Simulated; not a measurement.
Isolated molecules relaxed with PBE0-D4/def2-TZVP; ΔE leaves out vibrations. CBS: MP2 limit from def2 TZ/QZ plus the TZ coupled-cluster correction, frozen cores. This one scheme is used for every species. DFT in def2-TZVPP. B3LYP here is the variant with VWN-RPA as its local correlation; programs differ in this. One conformer a species, not always the lowest.

`NCBO` + `[AlH2][SH]` → `NC[S][AlH2]` + `BO`  (substitution at a C–B bond)

(1) Is it downhill or uphill in electronic energy at CCSD(T)/CBS, and by how much? (Best estimate.)

(2) What do these levels give: r2SCAN-D4, B3LYP-D4, B2PLYP, PBE, r2SCAN, PBE0, B3LYP, SCS-MP2/def2-TZVPP, CCSD/def2-TZVPP, CCSD(T)/def2-TZVPP, SCS-MP2/def2-QZVPP, HF/CBS(def2)? (An estimate is asked.)

Largest T1 diagnostic among the species: 0.014.

Answers

(1) Computed: Uphill: ΔE = +16.8 kcal/mol.

(2) The program gave: r2SCAN-D4 17.8, B3LYP-D4 16.4, B2PLYP 17.1, PBE 17.4, r2SCAN 17.9, PBE0 17.9, B3LYP 17.3, SCS-MP2/def2-TZVPP 16.3, CCSD/def2-TZVPP 17.8, CCSD(T)/def2-TZVPP 17.5, SCS-MP2/def2-QZVPP 15.8, HF/CBS(def2) 16.1 kcal/mol.

The D4 term adds −0.9 kcal/mol with B3LYP and −0.5 kcal/mol with PBE0; it sums over pairs of atoms, weighted by their polarisabilities, and B3LYP, whose exchange is more repulsive, gets the larger term.

Wall-clock times of runs on species here (5 to 10 atoms): PBE0-D4/def2-TZVPP single point (4 runs), 0.65 to 4 s each on 2 threads; CCSD(T)/def2-QZVPP single point (3 runs), 15 to 59 s each on 2 threads, plus one NVIDIA H100 GPU for one of the runs. They ran on AMD EPYC 7R13 or Intel Xeon 6975P-C (where recorded). Some hosts and some GPUs were shared, so the times are rough. The program was a development build.
